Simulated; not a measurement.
Reactions of `C=CCB(F)F`.

Gas-phase electronic energies from the program, PBE0-D4/def2-TZVP geometries. CBS: MP2 limit from def2 TZ/QZ plus the TZ coupled-cluster correction, frozen cores. This one scheme is used for every species, atoms too. DFT in def2-TZVPP. Open shells (•) are unrestricted, without spin–orbit coupling. Spin–orbit coupling would lower the free atoms: a little for B, C, F. One conformer a species, not always the lowest.

```
                                         reaction  B2PLYP (kJ/mol)  PBE0-D4 (kJ/mol)  r2SCAN-D4 (kJ/mol)  CCSD(T)/CBS(def2) (kJ/mol)
              `C=CCB(F)F` + H₂ → `CB(F)F` + `C=C`              -64               -57                 -56                         -58
`C=CCB(F)F` + `C[SiH3]` → `C[SiH2]CB(F)F` + `C=C`              -44               -45                 -47                         -47
            `C=CCB(F)F` + H–F → `FB(F)F` + `C=CC`             -139              -128                -137                        -128
            `C=CCB(F)F` → B• + 3 C• + 2 F• + 5 H•             4813              4878                4872                        4835
      `C=CCB(F)F` + `CNC` → `CN(C)B(F)F` + `C=CC`             -119              -116                -119                        -117
     `C=CCB(F)F` → `C=CB(F)F` + `[CH2]` (triplet)              419               429                 408                         430
```

Largest T1 diagnostic: 0.014, for B•.

Wall times of runs on species here (2 to 13 atoms): PBE0-D4/def2-TZVPP single point (13 runs), 0.05 to 3.6 s each on 2 to 4 threads, plus one NVIDIA H100 GPU for one of the runs; PBE0-D4/def2-TZVP vibrational analysis (12 runs), 0.15 s to 3.2 min each on 2 to 4 threads. They ran on various AMD EPYC, Arm Neoverse and Intel Xeon processors (where recorded). Some hosts and some GPUs were shared, so the times are rough. The program was a development build.
